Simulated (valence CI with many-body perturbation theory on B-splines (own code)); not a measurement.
**Db XLII: magnetic and hyperfine properties of the levels**

Calculated by configuration interaction combined with many-body perturbation theory (CI+MBPT): four valence electrons over a frozen Dirac-Fock core [Kr] 4d10 4f14, radial functions for each j: 11 s, 11 p, 10 d, 8 f, 5 g, 2 h, with the one-electron correlation potential Σ1, the two-electron term Σ2, the three-electron term Σ3, Breit, model QED; selected CI, second order for the rest, scaled by the run's own slope (own B-spline code, finite nucleus).

No measured spectrum was set against this ion. As an estimate, large intervals hold to a few tenths of a per cent, small ones and those within an open d or f shell to about a per cent. The list stops below the first excitations out of the core. The start configuration was taken from a lighter ion of the sequence.

A/g_I is the dipole constant over the nuclear g factor μ/I (μ in nuclear magnetons, uniformly magnetised nucleus), B/Q the quadrupole constant per barn. Both hold the static response of the core; the bare values leave it out. Large factors of s and p1/2 electrons are usually good to 5 to 10 %; those of open d and f shells near neutrality can be off by tens of per cent, and small factors of p3/2, d and f electrons come from cancelling terms and can be off by a factor of two or in sign, in half-filled shells by more. B is blank for J = 1/2, where it vanishes, and for nearly pure S terms. Energies count from the lowest level. Levels with J = 0 are left out.

Levels are named by their leading jj configuration (3d3/2^4 stands for four electrons in 3d with j = 3/2), which in mixed levels can hold well under half, so a name can repeat and another be missing.

```json
{"Level": "(5s^2 5p1/2 5p3/2) J=1", "E (cm⁻¹)": "1369700", "g": "1.497", "A/g_I (MHz)": "-271000", "A/g_I bare": "-264000", "B/Q (MHz/b)": "72100", "B/Q bare": "68900"}
{"Level": "(5s^2 5p1/2 5p3/2) J=2", "E (cm⁻¹)": "1395700", "g": "1.169", "A/g_I (MHz)": "388000", "A/g_I bare": "373000", "B/Q (MHz/b)": "134000", "B/Q bare": "128000"}
{"Level": "(5s 5p1/2^2 5p3/2) J=2", "E (cm⁻¹)": "2141100", "g": "1.524", "A/g_I (MHz)": "938000", "A/g_I bare": "901000", "B/Q (MHz/b)": "137000", "B/Q bare": "131000"}
{"Level": "(5s 5p1/2^2 5p3/2) J=1", "E (cm⁻¹)": "2227900", "g": "1.121", "A/g_I (MHz)": "-808000", "A/g_I bare": "-783000", "B/Q (MHz/b)": "84900", "B/Q bare": "81200"}
```

Time and hardware: the calculation behind this took 1.7 min of wall time on one thread of Arm Neoverse V2. The host was shared with other jobs, which can slow a run.
